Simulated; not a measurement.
Calculated with an electronic-structure code (gas phase, PBE0-D4/def2-TZVP geometries, no zero-point term in ΔE). CCSD(T)/CBS adds triple-zeta CCSD(T) − MP2 to the extrapolated MP2 energy (def2 sets, frozen cores). Functionals use def2-TZVPP. B3LYP here is the variant with VWN-RPA as its local correlation; programs differ in this. HSE06 is defined as in plane-wave codes. Each species was taken in one conformer, which may not be the lowest.

Consider the ligand exchange at a B–C bond: `FBC1(F)C=N1` + `C[Si](C)(C)O` → `C[Si](C)(C)OBF` + `FC1C=N1`.

```json
{"level": "LDA (SPW92)", "ΔE (kJ/mol)": "-140.1", "difference from CCSD(T)/CBS": "3.9"}
{"level": "PBE-D4", "ΔE (kJ/mol)": "-134.9", "difference from CCSD(T)/CBS": "9.1"}
{"level": "revPBE-D4", "ΔE (kJ/mol)": "-132.2", "difference from CCSD(T)/CBS": "11.8"}
{"level": "BLYP-D4", "ΔE (kJ/mol)": "-139.6", "difference from CCSD(T)/CBS": "4.4"}
{"level": "r2SCAN-D4", "ΔE (kJ/mol)": "-142.0", "difference from CCSD(T)/CBS": "2.0"}
{"level": "B97M-V", "ΔE (kJ/mol)": "-144.9", "difference from CCSD(T)/CBS": "-0.9"}
{"level": "PBE0-D4", "ΔE (kJ/mol)": "-141.9", "difference from CCSD(T)/CBS": "2.1"}
{"level": "B3LYP-D4", "ΔE (kJ/mol)": "-145.8", "difference from CCSD(T)/CBS": "-1.8"}
{"level": "r2SCANh-D4", "ΔE (kJ/mol)": "-144.1", "difference from CCSD(T)/CBS": "-0.1"}
{"level": "HSE06-D4", "ΔE (kJ/mol)": "-141.6", "difference from CCSD(T)/CBS": "2.4"}
{"level": "BHLYP-D4", "ΔE (kJ/mol)": "-154.2", "difference from CCSD(T)/CBS": "-10.2"}
{"level": "CAM-B3LYP-D4", "ΔE (kJ/mol)": "-150.2", "difference from CCSD(T)/CBS": "-6.2"}
{"level": "ωB97X-V", "ΔE (kJ/mol)": "-145.5", "difference from CCSD(T)/CBS": "-1.5"}
{"level": "ωB97M-V", "ΔE (kJ/mol)": "-145.1", "difference from CCSD(T)/CBS": "-1.1"}
{"level": "B2PLYP", "ΔE (kJ/mol)": "-144.7", "difference from CCSD(T)/CBS": "-0.7"}
{"level": "PBE-QIDH", "ΔE (kJ/mol)": "-145.5", "difference from CCSD(T)/CBS": "-1.5"}
{"level": "PBE", "ΔE (kJ/mol)": "-133.2", "difference from CCSD(T)/CBS": "10.8"}
{"level": "revPBE", "ΔE (kJ/mol)": "-130.4", "difference from CCSD(T)/CBS": "13.6"}
{"level": "BLYP", "ΔE (kJ/mol)": "-137.0", "difference from CCSD(T)/CBS": "7.0"}
{"level": "r2SCAN", "ΔE (kJ/mol)": "-141.2", "difference from CCSD(T)/CBS": "2.8"}
{"level": "PBE0", "ΔE (kJ/mol)": "-140.2", "difference from CCSD(T)/CBS": "3.8"}
{"level": "r2SCANh", "ΔE (kJ/mol)": "-143.3", "difference from CCSD(T)/CBS": "0.7"}
{"level": "r2SCAN0", "ΔE (kJ/mol)": "-146.2", "difference from CCSD(T)/CBS": "-2.2"}
{"level": "HSE06", "ΔE (kJ/mol)": "-139.9", "difference from CCSD(T)/CBS": "4.1"}
{"level": "BHLYP", "ΔE (kJ/mol)": "-151.6", "difference from CCSD(T)/CBS": "-7.6"}
{"level": "LC-ωPBE", "ΔE (kJ/mol)": "-144.8", "difference from CCSD(T)/CBS": "-0.8"}
{"level": "RPA@PBE/def2-TZVPP", "ΔE (kJ/mol)": "-142.2", "difference from CCSD(T)/CBS": "1.8"}
{"level": "HF/def2-SVP", "ΔE (kJ/mol)": "-172.7", "difference from CCSD(T)/CBS": "-28.7"}
{"level": "MP2/def2-SVP", "ΔE (kJ/mol)": "-162.7", "difference from CCSD(T)/CBS": "-18.7"}
{"level": "CCSD(T)/def2-SVP", "ΔE (kJ/mol)": "-162.7", "difference from CCSD(T)/CBS": "-18.7"}
{"level": "HF/def2-TZVPP", "ΔE (kJ/mol)": "-159.9", "difference from CCSD(T)/CBS": "-15.9"}
{"level": "MP2/def2-TZVPP", "ΔE (kJ/mol)": "-144.7", "difference from CCSD(T)/CBS": "-0.7"}
{"level": "SCS-MP2/def2-TZVPP", "ΔE (kJ/mol)": "-145.9", "difference from CCSD(T)/CBS": "-1.9"}
{"level": "CCSD/def2-TZVPP", "ΔE (kJ/mol)": "-147.5", "difference from CCSD(T)/CBS": "-3.5"}
{"level": "CCSD(T)/def2-TZVPP", "ΔE (kJ/mol)": "-145.1", "difference from CCSD(T)/CBS": "-1.1"}
{"level": "HF/def2-QZVPP", "ΔE (kJ/mol)": "-160.7", "difference from CCSD(T)/CBS": "-16.7"}
{"level": "MP2/def2-QZVPP", "ΔE (kJ/mol)": "-144.4", "difference from CCSD(T)/CBS": "-0.4"}
{"level": "HF/CBS(def2)", "ΔE (kJ/mol)": "-160.9", "difference from CCSD(T)/CBS": "-16.9"}
{"level": "MP2/CBS(def2)", "ΔE (kJ/mol)": "-143.6", "difference from CCSD(T)/CBS": "0.4"}
{"level": "CCSD/CBS(def2)", "ΔE (kJ/mol)": "-146.5", "difference from CCSD(T)/CBS": "-2.5"}
{"level": "CCSD(T)/CBS", "ΔE (kJ/mol)": "-144.0", "difference from CCSD(T)/CBS": "0"}
```

Largest T1 diagnostic among the species: 0.013.

At CCSD(T), def2-SVP lies −18.7 kJ/mol from the extrapolated value and def2-TZVPP −1.1 kJ/mol. In def2-TZVPP, CCSD(T) changes the Hartree–Fock value by +14.8 kJ/mol (the triples alone add +2.4 kJ/mol) and MP2 changes it by +15.2 kJ/mol.

CCSD(T)/CBS has its own doubt, a few kJ/mol and more with outer-core shells, so smaller differences from it don't rank the levels.

Wall-clock times of runs on species here (6 to 17 atoms): BLYP-D4/def2-TZVPP single point (4 runs), 1.2 to 6 s each on 2 threads, plus one NVIDIA H100 GPU for one of the runs; LC-wPBE/def2-TZVPP single point (4 runs), 1.5 to 7 s each on 2 threads, plus one NVIDIA H100 GPU for one of the runs; PBE0-D4/def2-TZVPP single point (4 runs), 1.4 to 9 s each on 2 threads, plus one NVIDIA H100 GPU for one of the runs; B3LYP-D4/def2-TZVPP single point (4 runs), 1.9 to 15 s each on 2 threads, plus one NVIDIA H100 GPU for one of the runs; wB97M-V/def2-TZVPP single point (4 runs), 6 to 30 s each on 2 threads, plus one NVIDIA H100 GPU for one of the runs; PBE0-D4/def2-TZVP vibrational analysis (3 runs), 44 s to 2 min each on 2 threads, plus one NVIDIA H100 GPU for one of the runs. They ran on Arm Neoverse V1 or Intel Xeon 6975P-C (where recorded). Some hosts and some GPUs were shared, so the times are rough. The program was a development build.
